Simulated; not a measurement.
Ionisation ladder of mercury, from Hg to Hg4+. Each ion is in the ground configuration listed by NIST, and IE = E(next ion) - E(this ion). All-electron calculation, Dirac Kohn-Sham, BLYP, spin-unpolarised, spherical densities, point nucleus; open shells are shared between the two j in proportion to 2j + 1. Program: a radial shooting solver on a logarithmic mesh with Libxc functionals.

\begin{tabular}{lrrrrrrr}
species & configuration & E (hartree) & IE, Delta-SCF (eV) & <r> HOMO (bohr) & IE, NIST (eV) & kind & error (eV) \\ \hline
Hg & [Hg] & -19663.2021 & 10.708 & 2.71 & 10.438 & exp. & +0.270 \\
Hg+ & [Xe] 4f14 5d10 6s1 & -19662.8086 & 19.080 & 2.52 & 18.757 & exp. & +0.323 \\
Hg2+ & [Xe] 4f14 5d10 & -19662.1074 & 35.401 & 1.47 & 34.49 & exp. & +0.911 \\
Hg3+ & [Xe] 4f14 5d9 & -19660.8065 & 49.588 & 1.41 & 48.6 & exp. & +1.038 \\
Hg4+ & [Xe] 4f14 5d8 & -19658.9841 & 64.755 & 1.36 & 61.2 & exp. & +3.555 \\
\end{tabular}

Reference values: NIST Atomic Spectra Database (measured). Errors are taken from the NIST values before rounding. The ionisation energy per charge of the ion left behind rises most, in proportion, at Hg2+ ([Xe] 4f14 5d10), from 9.540 to 11.800 eV. Against the entries that are not theoretical the mean signed error is +3.0 % and the largest +5.8 %. Spin polarisation and multiplet splitting are left out, so open shells lie too high by an amount that depends on their filling. Sharing an open shell by 2j + 1 raises it above the true ground level by a part of the spin-orbit splitting, which enters the differences from NIST.

Beside tabulated values, note that spin-unpolarised runs miss the spin-polarisation part of the exchange energy of open shells.

Run times: 6 timed runs behind this needed 0.22 to 5.4 s of wall time each (median 0.23 s), on one thread (processor not recorded).
